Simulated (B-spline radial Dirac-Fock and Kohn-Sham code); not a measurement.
Elastic scattering of 19.3 keV electrons by neutral einsteinium

Calculated with a B-spline atomic structure program, using relativistic (Dirac) partial waves in the static field of the Dirac-Fock atom with Furness-McCarthy exchange, without polarisation or absorption potentials.

```
θ (°)  dσ/dΩ (a₀²/sr)  Sherman function
    5            17.0             0.000
   10            2.16             0.001
   15           0.646             0.006
   20           0.267             0.007
   25           0.139            -0.001
   30          0.0835            -0.017
   35          0.0542            -0.036
   40          0.0373            -0.047
   45          0.0268            -0.043
   50          0.0198            -0.018
   55          0.0150             0.026
   60          0.0115             0.086
   65         0.00896             0.153
   70         0.00707             0.216
   75         0.00565             0.262
   80         0.00460             0.276
   85         0.00383             0.247
   90         0.00329             0.168
   95         0.00294             0.043
  100         0.00276            -0.105
  105         0.00272            -0.249
  110         0.00280            -0.362
  115         0.00297            -0.434
  120         0.00321            -0.465
  125         0.00350            -0.465
  130         0.00383            -0.442
  135         0.00418            -0.406
  140         0.00453            -0.363
  145         0.00487            -0.317
  150         0.00519            -0.269
  155         0.00547            -0.222
  160         0.00571            -0.176
  165         0.00591            -0.130
  170         0.00605            -0.086
  175         0.00614            -0.043
```

The total elastic cross section is 2.78 a₀², the first transport cross section 0.0851 a₀² and the second, weighted with (3/2) sin²θ, 0.142 a₀². The mean deflection is ⟨1 − cos θ⟩ = 0.0306, and 0.84 % of the collisions scatter beyond 90°.

On this grid of angles the cross section has a minimum near 105°.
